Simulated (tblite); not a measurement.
A geometry optimisation, step by step.

Compound: C₅H₈F₂Ge.
SMILES with atom numbers: `[CH3:1][GeH2:2][C:3]#[C:4][CH2:5][CH:6]([F:7])[F:8]` (hydrogens: H9, H10, H11 on C1; H12, H13 on Ge2; H14, H15 on C5; H16 on C6)

Computed with GFN2-xTB (tblite), gas phase: L-BFGS steps from a force-field or distance-geometry start until the largest atomic force falls under 0.01 eV/Å. 13 of its 61 geometries are shown.

Step 0: E = -710.1219 eV, largest atomic force 1.446 eV/Å
```
atom  x, y, z in Å  |  force x, y, z in eV/Å
C1      3.014   -0.641    0.444   -0.280  -0.203   0.365
Ge2     2.154    0.437   -0.949    0.810   0.195  -0.216
C3      0.300    0.476   -0.634   -1.263   0.116   0.059
C4     -0.899    0.514   -0.451    0.306  -0.104   0.043
C5     -2.347    0.538   -0.196    0.340   0.494  -0.699
C6     -2.734   -0.416    0.920    0.131   0.282   0.392
F7     -4.101   -0.401    1.086    0.982  -0.031   0.230
F8     -2.122   -0.020    2.111   -0.913  -0.492  -1.008
H9      2.603   -1.673    0.416    0.381   0.627   0.154
H10     4.096   -0.669    0.275   -0.324  -0.091   0.204
H11     2.797   -0.190    1.436    0.250  -0.434  -0.578
H12     2.722    1.871   -0.894   -0.316  -0.463  -0.154
H13     2.438   -0.197   -2.316   -0.190   0.295   0.287
H14    -2.643    1.574    0.060    0.066  -0.431   0.008
H15    -2.873    0.253   -1.135    0.186   0.073   0.568
H16    -2.412   -1.449    0.687   -0.166   0.167   0.345
```

Step 5: E = -710.2675 eV, largest atomic force 0.171 eV/Å
```
atom  x, y, z in Å  |  force x, y, z in eV/Å
C1      3.007   -0.639    0.443    0.006  -0.057   0.089
Ge2     2.170    0.441   -0.950   -0.044  -0.018   0.008
C3      0.289    0.484   -0.646    0.132   0.045  -0.099
C4     -0.899    0.512   -0.450   -0.140   0.033  -0.024
C5     -2.333    0.551   -0.212    0.088   0.050  -0.096
C6     -2.719   -0.407    0.903   -0.020  -0.048   0.161
F7     -4.061   -0.399    1.103   -0.015   0.031  -0.048
F8     -2.166   -0.037    2.082    0.002   0.024   0.012
H9      2.620   -1.655    0.428    0.020  -0.010   0.032
H10     4.082   -0.678    0.293    0.050  -0.034   0.046
H11     2.810   -0.211    1.423    0.023  -0.036   0.028
H12     2.699    1.846   -0.909   -0.094  -0.011  -0.093
H13     2.423   -0.172   -2.300   -0.083   0.112  -0.005
H14    -2.641    1.563    0.064    0.028  -0.008   0.025
H15    -2.871    0.253   -1.116   -0.002   0.012  -0.015
H16    -2.418   -1.445    0.706    0.047  -0.083  -0.021
```

Step 10: E = -710.2791 eV, largest atomic force 0.092 eV/Å
```
atom  x, y, z in Å  |  force x, y, z in eV/Å
C1      3.014   -0.648    0.457    0.001   0.004  -0.008
Ge2     2.168    0.433   -0.941    0.015   0.004   0.004
C3      0.289    0.499   -0.670   -0.025  -0.016   0.020
C4     -0.898    0.520   -0.466    0.019  -0.023  -0.006
C5     -2.326    0.550   -0.216   -0.026  -0.018   0.035
C6     -2.712   -0.412    0.908    0.013   0.038  -0.083
F7     -4.058   -0.392    1.093    0.030  -0.035  -0.020
F8     -2.169   -0.033    2.088    0.007  -0.019  -0.025
H9      2.626   -1.663    0.441    0.001  -0.029   0.016
H10     4.090   -0.690    0.310    0.002  -0.009   0.013
H11     2.817   -0.222    1.437   -0.001  -0.005   0.030
H12     2.669    1.843   -0.938   -0.005   0.059  -0.003
H13     2.397   -0.139   -2.306   -0.013  -0.021  -0.056
H14    -2.632    1.560    0.070    0.000  -0.006   0.014
H15    -2.871    0.257   -1.118   -0.009   0.004   0.023
H16    -2.410   -1.455    0.711   -0.010   0.072   0.045
```

Step 15: E = -710.2806 eV, largest atomic force 0.033 eV/Å
```
atom  x, y, z in Å  |  force x, y, z in eV/Å
C1      3.014   -0.650    0.459    0.002   0.002  -0.004
Ge2     2.170    0.434   -0.942    0.019  -0.001  -0.003
C3      0.290    0.496   -0.669   -0.006  -0.017   0.015
C4     -0.898    0.517   -0.468    0.002   0.002  -0.005
C5     -2.326    0.551   -0.216   -0.010  -0.004   0.008
C6     -2.711   -0.409    0.904    0.005  -0.012   0.010
F7     -4.056   -0.397    1.088   -0.002  -0.004  -0.005
F8     -2.168   -0.033    2.086   -0.004   0.026   0.007
H9      2.627   -1.666    0.445   -0.002   0.009  -0.002
H10     4.091   -0.693    0.314   -0.005  -0.002   0.005
H11     2.818   -0.226    1.441   -0.006   0.000  -0.010
H12     2.664    1.852   -0.942   -0.013  -0.008   0.002
H13     2.390   -0.138   -2.314   -0.007   0.001   0.008
H14    -2.631    1.561    0.074    0.011   0.006  -0.004
H15    -2.875    0.258   -1.115   -0.007   0.016  -0.002
H16    -2.407   -1.450    0.715    0.023  -0.014  -0.019
```

Step 20: E = -710.2812 eV, largest atomic force 0.043 eV/Å
```
atom  x, y, z in Å  |  force x, y, z in eV/Å
C1      3.015   -0.650    0.459    0.004  -0.008   0.011
Ge2     2.172    0.434   -0.943   -0.041  -0.010   0.009
C3      0.291    0.486   -0.662    0.007   0.000  -0.007
C4     -0.898    0.515   -0.470   -0.007  -0.004   0.001
C5     -2.326    0.552   -0.216    0.019   0.017  -0.022
C6     -2.708   -0.410    0.904    0.000   0.016  -0.001
F7     -4.053   -0.405    1.083    0.004  -0.025   0.000
F8     -2.171   -0.024    2.085   -0.006  -0.017  -0.001
H9      2.626   -1.665    0.446   -0.009  -0.004  -0.016
H10     4.092   -0.696    0.320    0.014   0.004  -0.004
H11     2.815   -0.226    1.440   -0.007   0.017   0.000
H12     2.655    1.854   -0.944   -0.002  -0.008   0.001
H13     2.384   -0.138   -2.316    0.005   0.001   0.005
H14    -2.625    1.563    0.076    0.006  -0.002   0.011
H15    -2.881    0.266   -1.114    0.006   0.001  -0.005
H16    -2.395   -1.449    0.713    0.007   0.022   0.019
```

Step 25: E = -710.2817 eV, largest atomic force 0.025 eV/Å
```
atom  x, y, z in Å  |  force x, y, z in eV/Å
C1      3.016   -0.650    0.460   -0.007   0.006  -0.008
Ge2     2.169    0.431   -0.942    0.014  -0.003  -0.001
C3      0.291    0.478   -0.658   -0.012   0.005  -0.013
C4     -0.898    0.512   -0.472    0.000   0.005   0.001
C5     -2.326    0.556   -0.217   -0.013  -0.006   0.020
C6     -2.705   -0.408    0.902    0.000  -0.006  -0.005
F7     -4.051   -0.417    1.079    0.001  -0.005  -0.006
F8     -2.175   -0.019    2.085   -0.006   0.007   0.003
H9      2.624   -1.665    0.443    0.007  -0.002   0.008
H10     4.093   -0.697    0.323   -0.011   0.004  -0.001
H11     2.811   -0.224    1.438    0.004  -0.007   0.002
H12     2.646    1.853   -0.944    0.000  -0.002   0.003
H13     2.380   -0.138   -2.315    0.007  -0.007  -0.004
H14    -2.619    1.567    0.081   -0.003   0.007  -0.002
H15    -2.883    0.273   -1.115    0.007   0.006   0.004
H16    -2.382   -1.444    0.714    0.010  -0.001  -0.001
```

Step 30: E = -710.2822 eV, largest atomic force 0.041 eV/Å
```
atom  x, y, z in Å  |  force x, y, z in eV/Å
C1      3.013   -0.650    0.459    0.006  -0.016   0.018
Ge2     2.167    0.426   -0.944   -0.024   0.007  -0.014
C3      0.288    0.475   -0.665    0.018   0.001  -0.008
C4     -0.901    0.513   -0.473    0.004   0.016   0.006
C5     -2.328    0.561   -0.213    0.026   0.012  -0.030
C6     -2.702   -0.408    0.902    0.005   0.007   0.016
F7     -4.049   -0.435    1.070    0.002  -0.009   0.000
F8     -2.183   -0.011    2.087   -0.017   0.002   0.009
H9      2.626   -1.666    0.444   -0.006  -0.009   0.004
H10     4.090   -0.695    0.324    0.014   0.007  -0.012
H11     2.809   -0.224    1.438   -0.010   0.002   0.004
H12     2.640    1.850   -0.942    0.008   0.003  -0.004
H13     2.383   -0.143   -2.316    0.008  -0.002   0.001
H14    -2.616    1.573    0.085   -0.009  -0.019   0.012
H15    -2.882    0.283   -1.113   -0.023  -0.003   0.004
H16    -2.363   -1.439    0.716   -0.003   0.001  -0.007
```

Step 35: E = -710.2827 eV, largest atomic force 0.023 eV/Å
```
atom  x, y, z in Å  |  force x, y, z in eV/Å
C1      3.011   -0.653    0.461   -0.002   0.007  -0.012
Ge2     2.164    0.422   -0.947    0.014  -0.006   0.013
C3      0.286    0.472   -0.676   -0.006   0.004   0.011
C4     -0.901    0.520   -0.473   -0.004   0.002  -0.018
C5     -2.327    0.567   -0.211   -0.012  -0.006   0.019
C6     -2.698   -0.407    0.902   -0.003  -0.004  -0.010
F7     -4.045   -0.457    1.059   -0.001   0.006  -0.012
F8     -2.198   -0.002    2.093   -0.001   0.000  -0.004
H9      2.628   -1.671    0.448    0.004   0.004  -0.003
H10     4.088   -0.690    0.322   -0.007  -0.004   0.007
H11     2.805   -0.226    1.440   -0.001   0.000  -0.008
H12     2.635    1.846   -0.942    0.012  -0.003  -0.009
H13     2.389   -0.149   -2.318    0.005   0.001   0.001
H14    -2.616    1.576    0.095   -0.006   0.003   0.006
H15    -2.887    0.293   -1.109    0.002  -0.004   0.013
H16    -2.342   -1.433    0.718    0.007   0.002   0.008
```

Step 40: E = -710.2830 eV, largest atomic force 0.018 eV/Å
```
atom  x, y, z in Å  |  force x, y, z in eV/Å
C1      3.009   -0.654    0.460    0.001  -0.001   0.005
Ge2     2.164    0.419   -0.948   -0.008   0.009  -0.013
C3      0.284    0.472   -0.678    0.000   0.007   0.002
C4     -0.902    0.525   -0.478   -0.002  -0.002   0.011
C5     -2.327    0.571   -0.208    0.002   0.002  -0.009
C6     -2.696   -0.407    0.902    0.005   0.000   0.007
F7     -4.043   -0.470    1.048    0.002  -0.004  -0.004
F8     -2.208    0.003    2.096   -0.003  -0.001   0.008
H9      2.629   -1.672    0.448   -0.003  -0.001  -0.005
H10     4.087   -0.689    0.324    0.005  -0.003   0.006
H11     2.801   -0.226    1.438   -0.001   0.001   0.005
H12     2.637    1.843   -0.945    0.009  -0.003  -0.005
H13     2.395   -0.153   -2.317   -0.004  -0.001   0.000
H14    -2.618    1.578    0.103    0.004  -0.001  -0.003
H15    -2.892    0.298   -1.103   -0.006   0.003  -0.007
H16    -2.326   -1.429    0.721   -0.002  -0.006   0.002
```

Step 45: E = -710.2831 eV, largest atomic force 0.012 eV/Å
```
atom  x, y, z in Å  |  force x, y, z in eV/Å
C1      3.008   -0.653    0.460   -0.001   0.001   0.000
Ge2     2.164    0.419   -0.950    0.005  -0.004   0.008
C3      0.284    0.475   -0.678    0.008   0.005  -0.001
C4     -0.903    0.526   -0.477    0.006   0.000  -0.004
C5     -2.328    0.571   -0.208    0.006  -0.002   0.005
C6     -2.694   -0.408    0.902   -0.010  -0.003  -0.003
F7     -4.043   -0.474    1.043   -0.007  -0.006   0.007
F8     -2.212    0.004    2.099   -0.004   0.000  -0.009
H9      2.629   -1.672    0.447   -0.004   0.004  -0.001
H10     4.087   -0.689    0.326   -0.003   0.003  -0.002
H11     2.799   -0.226    1.438   -0.004  -0.003  -0.002
H12     2.642    1.841   -0.949    0.004   0.003  -0.004
H13     2.395   -0.155   -2.318   -0.009  -0.003  -0.002
H14    -2.618    1.579    0.105    0.000  -0.001  -0.001
H15    -2.894    0.300   -1.103    0.010   0.001   0.007
H16    -2.322   -1.429    0.724    0.003   0.005   0.001
```

Step 50: E = -710.2833 eV, largest atomic force 0.018 eV/Å
```
atom  x, y, z in Å  |  force x, y, z in eV/Å
C1      3.006   -0.653    0.460   -0.004  -0.001  -0.001
Ge2     2.166    0.419   -0.952   -0.003   0.009  -0.007
C3      0.285    0.483   -0.679   -0.004  -0.002   0.005
C4     -0.901    0.528   -0.476   -0.001   0.001   0.004
C5     -2.326    0.572   -0.205   -0.001   0.002   0.000
C6     -2.695   -0.410    0.903    0.010   0.003   0.001
F7     -4.043   -0.490    1.035    0.006   0.003  -0.008
F8     -2.225    0.008    2.102   -0.001   0.005   0.008
H9      2.626   -1.671    0.443    0.000  -0.006   0.003
H10     4.085   -0.688    0.331   -0.003   0.001  -0.003
H11     2.793   -0.227    1.438   -0.004   0.001   0.001
H12     2.652    1.839   -0.957   -0.001   0.000  -0.002
H13     2.390   -0.160   -2.319   -0.006  -0.002   0.005
H14    -2.616    1.580    0.109    0.003   0.000   0.009
H15    -2.894    0.306   -1.100    0.013  -0.010  -0.007
H16    -2.311   -1.427    0.728   -0.003  -0.004  -0.007
```

Step 55: E = -710.2834 eV, largest atomic force 0.013 eV/Å
```
atom  x, y, z in Å  |  force x, y, z in eV/Å
C1      3.003   -0.652    0.460   -0.002   0.000   0.000
Ge2     2.166    0.421   -0.954   -0.002  -0.006   0.003
C3      0.287    0.489   -0.677    0.007   0.000   0.002
C4     -0.900    0.530   -0.473    0.004   0.008   0.009
C5     -2.325    0.573   -0.203    0.006  -0.001  -0.001
C6     -2.693   -0.411    0.903   -0.003  -0.002   0.000
F7     -4.042   -0.497    1.028    0.000   0.005  -0.005
F8     -2.233    0.010    2.105    0.002  -0.009  -0.005
H9      2.624   -1.671    0.442   -0.001   0.002  -0.001
H10     4.082   -0.687    0.333   -0.003   0.001   0.000
H11     2.787   -0.228    1.437   -0.001   0.002  -0.003
H12     2.660    1.838   -0.965   -0.006   0.000  -0.001
H13     2.384   -0.164   -2.319   -0.001  -0.001  -0.002
H14    -2.614    1.579    0.114   -0.006  -0.003  -0.007
H15    -2.889    0.305   -1.100   -0.001   0.003   0.004
H16    -2.305   -1.426    0.729    0.007   0.003   0.007
```

Step 60: E = -710.2835 eV, largest atomic force 0.008 eV/Å
```
atom  x, y, z in Å  |  force x, y, z in eV/Å
C1      3.000   -0.652    0.460    0.003   0.000   0.000
Ge2     2.167    0.421   -0.955    0.004  -0.001  -0.002
C3      0.289    0.493   -0.675   -0.002   0.001   0.003
C4     -0.897    0.534   -0.469    0.000   0.000  -0.003
C5     -2.322    0.574   -0.200   -0.003   0.003   0.002
C6     -2.692   -0.412    0.903    0.004   0.001  -0.001
F7     -4.041   -0.504    1.019    0.001  -0.003   0.002
F8     -2.240    0.011    2.107   -0.001   0.001   0.005
H9      2.622   -1.671    0.440   -0.002   0.001   0.000
H10     4.079   -0.686    0.335    0.003  -0.002   0.003
H11     2.781   -0.228    1.436   -0.001   0.000   0.000
H12     2.663    1.836   -0.970   -0.002  -0.001  -0.001
H13     2.379   -0.168   -2.320    0.002  -0.001  -0.004
H14    -2.615    1.579    0.117   -0.006   0.005  -0.001
H15    -2.885    0.307   -1.099    0.005  -0.001  -0.001
H16    -2.296   -1.425    0.733   -0.003  -0.004  -0.004
```

**Question.** Summarise the path.

**Answer.** The energy falls by 15.59 kJ/mol from step 0 to step 60; nine tenths of that is first reached at step 5. It falls at every step. The largest force goes from 1.446 to 0.008 eV/Å. Among the bonds Ge2–H12 changes most (a near tie, within 0.001 Å, with another), from 1.543 to 1.500 Å; the atoms move by 0.074 Å rms after alignment.

The cost below is that of the whole relaxation. On one thread of an Arm Neoverse N1, no GPU, shared host with 64 logical CPUs at a one-minute load of 42, this took 0.61 s wall.
